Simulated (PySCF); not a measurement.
H$_{4}$F$_{4}$Ga$_{2}$N$_{2}$, singlet, at a GFN2-xTB geometry (such geometries of metal compounds can be far from the true shape); PBE-D3BJ/STO-3G (PySCF).

Here is a job for PySCF.
```python
from pyscf import gto, scf, dft

mol = gto.Mole()
mol.atom = '''
    Ga    1.378272   -0.044728   -0.009360
    Ga   -1.378272    0.044728    0.009360
    N     0.046470    1.436085   -0.019792
    H     0.060170    2.031895   -0.849678
    H     0.072050    2.054156    0.793364
    F     2.253309   -0.052446    1.485187
    F     2.231611   -0.093101   -1.515644
    N    -0.046470   -1.436085    0.019792
    H    -0.072050   -2.054156   -0.793364
    H    -0.060170   -2.031895    0.849678
    F    -2.231611    0.093101    1.515644
    F    -2.253309    0.052446   -1.485187
'''
mol.basis = 'sto-3g'
mol.charge = 0
mol.spin = 0
mol.verbose = 4
mol.build()

mf = dft.RKS(mol)
mf.xc = 'pbe'
mf.disp = 'd3bj'
mf.kernel()
```

The log (banner, timings and long lists left out):

```
PySCF version 2.14.0

[INPUT] verbose = 4
[INPUT] num. atoms = 12
[INPUT] num. electrons = 116
[INPUT] charge = 0
[INPUT] spin (= nelec alpha-beta = 2S) = 0
[INPUT] symmetry False subgroup None
[INPUT] Mole.unit = angstrom
[INPUT] Symbol           X                Y                Z      unit          X                Y                Z       unit  Magmom
[...]
nuclear repulsion = 1158.89732251848
number of shells = 38
number of NR pGTOs = 210
number of NR cGTOs = 70
basis = sto-3g
ecp = {}

******** <class 'pyscf.dft.rks.RKS'> ********
method = RKS
initial guess = minao
damping factor = 0
level_shift factor = 0
DIIS = <class 'pyscf.scf.diis.CDIIS'>
diis_start_cycle = 1
diis_space = 8
diis_damp = 0
SCF conv_tol = 1e-09
SCF conv_tol_grad = None
SCF max_cycles = 50
direct_scf = True
direct_scf_tol = 1e-13
XC library pyscf.dft.libxc version 7.1.2
    S. Lehtola, C. Steigemann, M. J. T. Oliveira, and M. A. L. Marques,  SoftwareX 7, 1–5 (2018)
XC functionals = pbe
    J. P. Perdew, K. Burke, and M. Ernzerhof,  Phys. Rev. Lett. 77, 3865 (1996)
    J. P. Perdew, K. Burke, and M. Ernzerhof,  Phys. Rev. Lett. 78, 1396 (1997)
    J. P. Perdew, K. Burke, and M. Ernzerhof,  Phys. Rev. Lett. 77, 3865 (1996)
    J. P. Perdew, K. Burke, and M. Ernzerhof,  Phys. Rev. Lett. 78, 1396 (1997)
radial grids:
    Treutler-Ahlrichs [JCP 102, 346 (1995); DOI:10.1063/1.469408] (M4) radial grids

becke partition: Becke, JCP 88, 2547 (1988); DOI:10.1063/1.454033
pruning grids: <function nwchem_prune>
grids dens level: 3
symmetrized grids: False
atomic radii adjust function: <function treutler_atomic_radii_adjust>
small_rho_cutoff = 0
Set gradient conv threshold to 3.16228e-05
Initial guess from minao.
tot grids = 165896
Calc dispersion correction with DFTD3.
Parameters: xc=pbe, version=d3bj, atm=False
init E= -4303.73327288973
[...]
cycle= 1 E= -4307.0136780733  delta_E= -3.28  |g|= 0.848  |ddm|= 4.37
[...]
cycle= 2 E= -4239.53046335146  delta_E= 67.5  |g|= 13.9  |ddm|= 15.3
[...]
cycle= 3 E= -4296.65574624757  delta_E= -57.1  |g|= 7.33  |ddm|= 10.9

WARN: HOMO 0.278446961901432 == LUMO 0.278452787377554

cycle= 4 E= -4295.12291711563  delta_E= 1.53  |g|= 7.79  |ddm|= 0.688

WARN: HOMO 0.252844868688644 == LUMO 0.253161529136141

cycle= 5 E= -4298.07857561226  delta_E= -2.96  |g|= 6.79  |ddm|= 3.06
[...]
cycle= 6 E= -4298.8553326207  delta_E= -0.777  |g|= 6.58  |ddm|= 2.89
[...]
cycle= 7 E= -4298.19241610883  delta_E= 0.663  |g|= 6.83  |ddm|= 0.315
[...]
cycle= 8 E= -4301.56239487229  delta_E= -3.37  |g|= 5.36  |ddm|= 1.44
[...]
cycle= 9 E= -4306.60199517114  delta_E= -5.04  |g|=  1.9  |ddm|= 5.34
[...]
cycle= 10 E= -4307.04900499481  delta_E= -0.447  |g|= 0.727  |ddm|= 4.71

WARN: HOMO 0.169418771035769 == LUMO 0.170044516502472

cycle= 11 E= -4299.72945894906  delta_E= 7.32  |g|=  6.4  |ddm|= 7.46
[...]
cycle= 12 E= -4286.90811230219  delta_E= 12.8  |g|= 10.7  |ddm|= 4.99
[...]
cycle= 13 E= -4278.30095884849  delta_E= 8.61  |g|= 11.7  |ddm|= 2.18

WARN: HOMO 0.254045473803338 == LUMO 0.254463096477819

cycle= 14 E= -4279.30822566138  delta_E= -1.01  |g|= 11.7  |ddm|= 0.865

WARN: HOMO 0.252310362739466 == LUMO 0.253220615257809

cycle= 15 E= -4279.6452001228  delta_E= -0.337  |g|= 11.6  |ddm|= 0.0975
[...]
cycle= 16 E= -4273.84573367891  delta_E=  5.8  |g|= 11.6  |ddm|=  4.7
[...]
cycle= 17 E= -4263.38961009057  delta_E= 10.5  |g|= 9.41  |ddm|= 6.83
[...]
cycle= 18 E= -4262.86433556732  delta_E= 0.525  |g|= 9.46  |ddm|= 8.38
[...]
cycle= 19 E= -4292.95945790662  delta_E= -30.1  |g|= 4.88  |ddm|= 11.2
[...]
cycle= 20 E= -4277.70308947948  delta_E= 15.3  |g|= 5.35  |ddm|= 11.6
[...]
cycle= 21 E= -4295.18205706634  delta_E= -17.5  |g|= 4.19  |ddm|= 12.6
[...]
cycle= 22 E= -4290.56654745838  delta_E= 4.62  |g|= 8.38  |ddm|= 9.54

WARN: HOMO 0.124714631928974 == LUMO 0.125307868873085

cycle= 23 E= -4300.57206736729  delta_E=  -10  |g|= 5.42  |ddm|= 4.42
[...]
cycle= 24 E= -4302.97635312089  delta_E= -2.4  |g|= 3.54  |ddm|= 3.38
[...]
cycle= 25 E= -4307.17238215637  delta_E= -4.2  |g|= 0.608  |ddm|= 5.28
[...]
cycle= 26 E= -4278.60719147602  delta_E= 28.6  |g|= 11.9  |ddm|= 10.2
[...]
cycle= 27 E= -4294.12206884292  delta_E= -15.5  |g|=  8.2  |ddm|= 5.03
[...]
cycle= 28 E= -4298.19749807322  delta_E= -4.08  |g|= 6.97  |ddm|= 3.16
[...]
cycle= 29 E= -4278.47053138833  delta_E= 19.7  |g|= 11.9  |ddm|= 5.97
[...]
cycle= 30 E= -4287.38680952826  delta_E= -8.92  |g|= 10.5  |ddm|=  6.2
[...]
cycle= 31 E= -4288.32949454466  delta_E= -0.943  |g|= 10.4  |ddm|= 0.242
[...]
cycle= 32 E= -4286.00752317106  delta_E= 2.32  |g|= 10.9  |ddm|= 0.728
[...]
cycle= 33 E= -4287.27400525636  delta_E= -1.27  |g|= 10.7  |ddm|= 0.45
[...]
cycle= 34 E= -4290.21459448378  delta_E= -2.94  |g|= 5.45  |ddm|= 10.1
[...]
cycle= 35 E= -4273.86353277158  delta_E= 16.4  |g|= 5.14  |ddm|=   13
[...]
cycle= 36 E= -4252.85126290617  delta_E=   21  |g|= 5.64  |ddm|= 14.3
[...]
cycle= 37 E= -4253.87509294242  delta_E= -1.02  |g|= 5.73  |ddm|=   13
[...]
cycle= 38 E= -4304.85976187303  delta_E=  -51  |g|= 2.36  |ddm|= 10.8
[...]
cycle= 39 E= -4303.47303047654  delta_E= 1.39  |g|= 2.98  |ddm|= 6.77
[...]
cycle= 40 E= -4306.97137617052  delta_E= -3.5  |g|= 0.915  |ddm|= 5.65
[...]
cycle= 41 E= -4307.22560380379  delta_E= -0.254  |g|= 0.748  |ddm|= 1.28
[...]
cycle= 42 E= -4307.31002155756  delta_E= -0.0844  |g|= 0.616  |ddm|= 0.664
[...]
cycle= 43 E= -4307.29635358626  delta_E= 0.0137  |g|= 0.593  |ddm|= 0.77
[...]
cycle= 44 E= -4307.340097829  delta_E= -0.0437  |g|= 0.434  |ddm|= 0.649
[...]
cycle= 45 E= -4306.39299268626  delta_E= 0.947  |g|= 2.11  |ddm|= 3.78
[...]
cycle= 46 E= -4290.52198026927  delta_E= 15.9  |g|=   10  |ddm|= 6.79

WARN: HOMO 0.133660473796505 == LUMO 0.134251269835494

cycle= 47 E= -4303.47252409006  delta_E=  -13  |g|= 3.99  |ddm|= 5.05
[...]
cycle= 48 E= -4307.08551898997  delta_E= -3.61  |g|=  1.2  |ddm|= 4.29
[...]
cycle= 49 E= -4303.21191434373  delta_E= 3.87  |g|= 4.44  |ddm|= 4.72

WARN: HOMO 0.182550463489501 == LUMO 0.182679547339119

cycle= 50 E= -4294.76719401638  delta_E= 8.44  |g|= 8.42  |ddm|= 4.25
SCF not converged.
SCF energy = -4294.76719401638
```

Convergence was not reached.
